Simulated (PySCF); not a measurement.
AlBr$_{3}$, charge -1, doublet, geometry from GFN2-xTB (such geometries of metal compounds can be far from the true shape) (a state made from the parent by changing its charge; the spin is typed, not shown lowest). Base run: DF-M062X/aug-cc-pVDZ in PySCF.

PySCF was given this input:
```python
from pyscf import gto, scf, dft

mol = gto.Mole()
mol.atom = '''
    Al   -0.321893    0.114796   -0.204067
    Br   -1.836606   -1.774117    0.108688
    Br    0.352064    2.303548   -1.049828
    Br    1.604102   -0.572070    1.016936
'''
mol.basis = 'aug-cc-pvdz'
mol.charge = -1
mol.spin = 1
mol.verbose = 4
mol.build()

mf = dft.UKS(mol)
mf.xc = 'm062x'
mf = mf.density_fit(auxbasis='def2-universal-jkfit')
mf.kernel()
```

The base run was repeated with changes; each row names its change, and settings that it needs were set with it.

```csv
change,ΔE vs base (kcal/mol),<S^2>,SCF cycles
base,0.000,0.754,10
charge = 1; multiplicity = 2,…,…,15
charge = -1; multiplicity = 6,258.4,8.762,31
charge = 1; multiplicity = 2; reference = restricted open-shell,…,0.750,16
reference = restricted open-shell,0.546,0.750,10
charge = -1; multiplicity = 4; reference = restricted open-shell,122.6,3.750,14
charge = -2; multiplicity = 1,67.5,0.000,14
charge = 0; multiplicity = 1,50.65,0.000,9
charge = -1; multiplicity = 4,121.0,3.761,16
charge = 0; multiplicity = 3,134.8,2.008,14
```

**Question.** Fill in the missing entries.

**Answer.** 
- charge = 1; multiplicity = 2, ΔE vs base (kcal/mol): 293.7
- charge = 1; multiplicity = 2, <S^2>: 0.756
- charge = 1; multiplicity = 2; reference = restricted open-shell, ΔE vs base (kcal/mol): 294.8

Open shells are given as the SCF converged; they aren't shown to be the lowest states, and a large step between rows can be another state.

All states are at the same geometry, so the differences are vertical. Another spin state of an ion may lie lower. Anions depend strongly on diffuse functions, and one that lies above the neutral species isn't bound at this level. A row whose <S^2> is well above S(S+1) is a mixture of spin states.
